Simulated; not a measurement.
Correlation energies from several functionals, in hartree. Species: K+ [Ar]; Mt4+ [Rn] 5f14 6d5; N [He] 2s2 2p3; Ca [Ar] 4s2; Hf65+ [He] 2s2 2p3. Method: non-relativistic Kohn-Sham, LDA (Slater exchange, Perdew-Wang correlation), spin-polarised, spherical densities, point nucleus; computed with a radial shooting solver on a logarithmic mesh with Libxc functionals. Every spin shell is full or empty, so the densities are truly spherical. Functionals are evaluated on that one density, not self-consistently.

| functional | K+ | Mt4+ | N | Ca | Hf65+ |
|---|---|---|---|---|---|
| PW92 | -1.4704 | -11.601 | -0.42562 | -1.5762 | -0.91381 |
| VWN5 | -1.4772 | -11.646 | -0.42803 | -1.5832 | -0.91595 |
| PZ | -1.4679 | -11.611 | -0.42004 | -1.5738 | -0.89806 |
| Wigner | -0.93948 | -5.6435 | -0.26708 | -1.0194 | -0.30143 |
| Chachiyo | -1.4444 | -11.485 | -0.41197 | -1.5488 | -0.88969 |
| PBE | -0.72331 | -7.0139 | -0.17791 | -0.77263 | -0.22984 |
| LYP | -0.77212 | -5.9030 | -0.19225 | -0.83307 | -0.29476 |
| P86 | -0.82168 | -7.8328 | -0.19512 | -0.88832 | -0.60833 |
| PW91 | -0.79133 | -7.5012 | -0.19622 | -0.84569 | -0.31462 |
| AM05 | -1.3372 | -11.013 | -0.37928 | -1.4320 | -0.81998 |
| OP (B88) | -0.74882 | -5.8286 | -0.19298 | -0.79646 | -0.29986 |
| TPSS | -0.72769 | -7.0062 | -0.18282 | -0.77813 | -0.23596 |
| revTPSS | -0.74416 | -7.0501 | -0.19114 | -0.79815 | -0.23984 |
| r2SCAN | -0.71662 | -7.0541 | -0.18133 | -0.78132 | -0.24456 |
| Tao-Mo | -0.66901 | -6.8917 | -0.15162 | -0.71602 | -0.20405 |

Cost: 5 timed runs behind this took 0.2 to 0.7 s of wall time each (median 0.29 s), on one thread (processor not recorded).
